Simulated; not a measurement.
Computed with an electronic-structure code on PBE0-D4/def2-TZVP structures; ΔE is electronic, products minus reactants. CCSD(T)/CBS is the MP2 limit (def2-TZVPP, def2-QZVPP) plus CCSD(T) − MP2 in def2-TZVPP, frozen cores. This one scheme is used for every species. DFT in def2-TZVPP. B3LYP here is the variant with VWN-RPA as its local correlation; programs differ in this. For Ge outer-core shells are correlated without core-valence functions, which leaves a few kJ/mol of doubt a bond. Scalar relativity is left out up to krypton. One conformer a species, not always the lowest.

`F[SiH](Cl)[GeH2][Cl]` + `OC(F)(F)F` → `FC(F)(F)[O][GeH2][Cl]` + `F[SiH2]Cl`  (cleavage of the Ge–Si bond)

```csv
level,ΔE (kJ/mol),difference from CCSD(T)/CBS
PBE-D4,-11.7,18.1
r2SCAN-D4,-26.4,3.4
PBE0-D4,-15.5,14.3
B3LYP-D4,-27.4,2.4
ωB97X-V,-33.3,-3.5
ωB97M-V,-31.9,-2.1
B2PLYP,-34.0,-4.2
PBE,-12.0,17.8
r2SCAN,-26.3,3.5
PBE0,-15.9,13.9
B3LYP,-28.1,1.7
HF/def2-TZVPP,-48.4,-18.6
MP2/def2-TZVPP,-38.3,-8.5
SCS-MP2/def2-TZVPP,-42.8,-13.0
CCSD/def2-TZVPP,-35.6,-5.8
CCSD(T)/def2-TZVPP,-34.9,-5.1
HF/def2-QZVPP,-49.9,-20.1
MP2/def2-QZVPP,-35.9,-6.1
SCS-MP2/def2-QZVPP,-40.7,-10.9
HF/CBS(def2),-50.1,-20.3
MP2/CBS(def2),-33.2,-3.4
CCSD/CBS(def2),-30.6,-0.8
CCSD(T)/CBS,-29.8,0
```

Largest T1 diagnostic among the species: 0.011.

From PBE to PBE0 (25 % exact exchange), in def2-TZVPP and without D4, ΔE moves by −3.9 kJ/mol. In def2-TZVPP, CCSD(T) changes the Hartree–Fock value by +13.6 kJ/mol (the triples alone add +0.8 kJ/mol) and MP2 changes it by +10.1 kJ/mol.

CCSD(T)/CBS has its own doubt, a few kJ/mol and more with outer-core shells, so smaller differences from it don't rank the levels.

Wall times of runs on species here (5 to 9 atoms): PBE-D4/def2-TZVPP single point (4 runs), 1.4 to 2.4 s each on 2 to 4 threads, plus one NVIDIA H100 GPU for one of the runs; PBE0-D4/def2-TZVP vibrational analysis (2 runs), 21 to 60 s each on 2 threads. They ran on AMD EPYC 7R13 or Arm Neoverse V2 (where recorded). Some hosts and some GPUs were shared with other jobs. The program was a development build.
